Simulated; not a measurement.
The numbers below are computed, except where a source is named.
Species: V3+. Configuration: [Ne] 3s2 3p5 3d3 (not the ground configuration).

Code: a radial shooting solver on a logarithmic mesh with Libxc functionals. Model: scalar-relativistic Kohn-Sham, LDA (Slater exchange, Perdew-Wang correlation), spin-polarised, spherical densities, finite nucleus; open shells are filled with parallel spins first; Fermi nuclear charge, rms radius 3.6002 fm.

Energy parts (eV):
total: -25683.281
kinetic: 25910.010
electron-nucleus: -60488.022
Hartree: 10044.820
exchange-correlation: -1150.090

Orbitals (lengths in bohr, moments of r in powers of bohr):
orbital  occ.  eigenvalue (eV)      <r>       <r^4>
1s up       1        -5390.170  0.06656  0.00009128
1s down     1        -5389.731  0.06656  0.00009126
2s up       1        -638.4573   0.3091     0.02243
2s down     1        -636.6725   0.3086     0.02223
2p up       3        -540.3809   0.2744     0.01772
2p down     3        -538.7921   0.2739     0.01752
3s up       1        -106.3661   0.9347       1.612
3s down     1        -101.5899   0.9402       1.664
3p up       3         -80.1082   0.9872       2.208
3p down     2         -75.4790   0.9970       2.332
3d up       3         -39.7034    1.148       5.539
3d down     0         -35.5140    1.193       6.794

The highest occupied level is 3d up at -39.703 eV. Spin moment in Bohr magnetons: 4. Summed over all electrons, <r^2> = 13.46 bohr^2, which gives a Langevin (diamagnetic) susceptibility term of -10.7 x 10^-6 cm^3/mol. The density falls to 0.001 e/bohr^3 at r = 2.83 bohr. The spin density at the nucleus is -0.799 e/bohr^3 (1s -0.403, 2s -1.238, 3s 0.843).

Run time: the run behind this took 0.15 s (wall time) on one thread (processor not recorded).
